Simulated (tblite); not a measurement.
Species: C8H10 (charge +1 and doublet state).
Numbering: `[CH2+:1][CH:2][CH2:3]/[CH:4]=[CH:5]\[C:6]#[C:7][CH3:8]` (hydrogens: H9, H10 on C1; H11 on C2; H12, H13 on C3; H14 on C4; H15 on C5; H16, H17, H18 on C8)

Computed geometry: GFN2-xTB, gas phase. This method treats the open shell by occupation alone, without spin polarisation.

(1) What internal coordinates does the optimisation give?

Results:

(1) 
| bond | length (Å) | order |
| --- | --- | --- |
| C1–C2 | 1.333 | single |
| C2–C3 | 1.489 | single |
| C3–C4 | 1.466 | single |
| C4=C5 | 1.367 | double |
| C5–C6 | 1.383 | single |
| C6≡C7 | 1.221 | triple |
| C7–C8 | 1.418 | single |
| C1–H9 | 1.078 | single |
| C1–H10 | 1.076 | single |
| C2–H11 | 1.081 | single |
| C3–H12 | 1.095 | single |
| C3–H13 | 1.108 | single |
| C4–H14 | 1.082 | single |
| C5–H15 | 1.084 | single |
| C8–H16, C8–H17, C8–H18 | 1.092 | single |

Bonds in one row agree within 0.01 Å and their mean is given. Orders are formal, as drawn. A selection of angles:
| angle | degrees |
| --- | --- |
| C1–C2–C3 | 122.7 |
| C2–C3–C4 | 116.5 |
| C3–C4–C5 | 124.6 |
| C4–C5–C6 | 124.9 |
| C5–C6–C7 | 176.8 |
| C6–C7–C8 | 179.9 |

Dihedral angles: C1–C2–C3–C4 158° (antiperiplanar); C2–C3–C4–C5 -159° (antiperiplanar); C3–C4–C5–C6 1° (synperiplanar). The mirror-image conformer, all signs reversed, is as good.

C4 (carbon bonded to 2 C and H) is planar (angles 124.6°, 118.1° and 117.3°, sum 360.0°, 0.01 Å off the plane of its three neighbours). C5 (carbon bonded to 2 C and H) is planar (angles 124.9°, 119.4° and 115.7°, sum 360.0°, 0.00 Å off the plane of its three neighbours). Of the pairs four or more bonds apart, C6···H12 is among the closest relative to their van der Waals radii: 2.69 Å, 93 % of the sum of Bondi's values. C1 (carbon bonded to C and 2 H) is planar (angles 122.2°, 121.4° and 116.4°, sum 360.0°, 0.01 Å off the plane of its three neighbours). The C–C distances run from 1.221 Å (C6≡C7, drawn triple) to 1.489 Å (C2–C3, drawn single), a spread of 0.268 Å. C2 (carbon bonded to 2 C and H) is planar (angles 122.7°, 120.5° and 116.8°, sum 360.0°, 0.00 Å off the plane of its three neighbours).

Point group: C1 (no symmetry element, even within 0.4 Å). GFN2-xTB frequencies show an imaginary mode (30i cm⁻¹), so the point is no minimum at that level. Torsions: H–C1–C2–C3 2° and -177°, C1–C2–C3–C4 158°, C2–C3–C4–C5 -159°. 3 starts were optimised and ended at 0.00, 0.31 and 0.88 kcal/mol (GFN2-xTB); the lowest of these is shown.

Time: 0.56 s wall. Hardware: one thread, Arm Neoverse V2 (aarch64), shared host with 96 logical CPUs at a one-minute load of 42. That covers the optimisation of the geometry.
